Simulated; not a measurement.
Species: Gd2+. Configuration: [Kr] 4d10 4f7 5s1.75 5p6 5d1 5f0.25 (fractional occupations, a model configuration). All-electron calculation, Dirac Kohn-Sham, PBE, spin-unpolarised, spherical densities, finite nucleus; open shells fill j = l - 1/2 first; Fermi nuclear charge, rms radius 5.1569 fm. Program: a radial shooting solver on a logarithmic mesh with Libxc functionals.

Spin-orbit splittings of the eigenvalues, e(l+1/2) - e(l-1/2), with zeta = 2 splitting/(2l+1) and mean radii in bohr:

\begin{tabular}{lrrrrr}
shell & occ. & splitting (eV) & zeta (eV) & <r> j=l-1/2 & <r> j=l+1/2 \\ \hline
2p & 6 & 695.9 & 463.9 & 0.07746 & 0.08430 \\
3p & 6 & 142.7 & 95.16 & 0.2336 & 0.2467 \\
3d & 10 & 31.10 & 12.44 & 0.2187 & 0.2228 \\
4p & 6 & 31.75 & 21.16 & 0.5649 & 0.5943 \\
4d & 10 & 5.739 & 2.295 & 0.6302 & 0.6406 \\
4f & 7 & 0.7587 & 0.2168 & 0.8510 & 0.8625 \\
5p & 6 & 4.442 & 2.962 & 1.481 & 1.570 \\
5d & 1 & 0.3862 & 0.1545 & 2.277 & 2.322 \\
5f & 0.25 & 0.005907 & 0.001688 & 6.464 & 6.478 \\
\end{tabular}

Run time: the calculation behind this took 0.24 s (wall time) on one thread of Arm Neoverse N1. The host was shared with other jobs, which can slow a run.
